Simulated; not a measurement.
The same β-hydride elimination along the group B, Al, Ga, In.

Program: an electronic-structure code. Geometries: PBE0-D4/def2-TZVP. ΔE: electronic, gas phase. CCSD(T)/CBS is the MP2 limit (def2-TZVPP, def2-QZVPP) plus CCSD(T) − MP2 in def2-TZVPP, frozen cores. This one scheme is used for every species. DFT in def2-TZVPP. Elements past krypton have def2 core potentials. For Ga, In outer-core shells are correlated without core-valence functions, which leaves a few kJ/mol of doubt a bond. Scalar relativity is left out up to krypton. Each species was taken in one conformer, which may not be the lowest.

```json
{"reaction": "`COB(Cl)Cl` → `ClBCl` + `C=O`", "PBE-D4 (kcal/mol)": "57.0", "CCSD(T)/CBS(def2) (kcal/mol)": "57.3"}
{"reaction": "`C[O][Al]([Cl])[Cl]` → `[Cl][AlH][Cl]` + `C=O`", "PBE-D4 (kcal/mol)": "54.4", "CCSD(T)/CBS(def2) (kcal/mol)": "56.7"}
{"reaction": "`C[O][Ga]([Cl])[Cl]` → `[Cl][GaH][Cl]` + `C=O`", "PBE-D4 (kcal/mol)": "35.4", "CCSD(T)/CBS(def2) (kcal/mol)": "37.1"}
{"reaction": "`C[O][In]([Cl])[Cl]` → `[Cl][InH][Cl]` + `C=O`", "PBE-D4 (kcal/mol)": "27.2", "CCSD(T)/CBS(def2) (kcal/mol)": "29.0"}
```

Largest T1 diagnostic: 0.015, for `C=O`.

Wall-clock times of runs on species here (4 to 8 atoms): PBE-D4/def2-TZVPP single point (9 runs), 0.4 to 3.2 s each; PBE0-D4/def2-TZVP vibrational analysis (9 runs), 4 s to 2.5 min each. They ran on 2 to 4 threads of various AMD EPYC, Arm Neoverse and Intel Xeon processors (where recorded). Some hosts were shared with other jobs. The program was a development build.
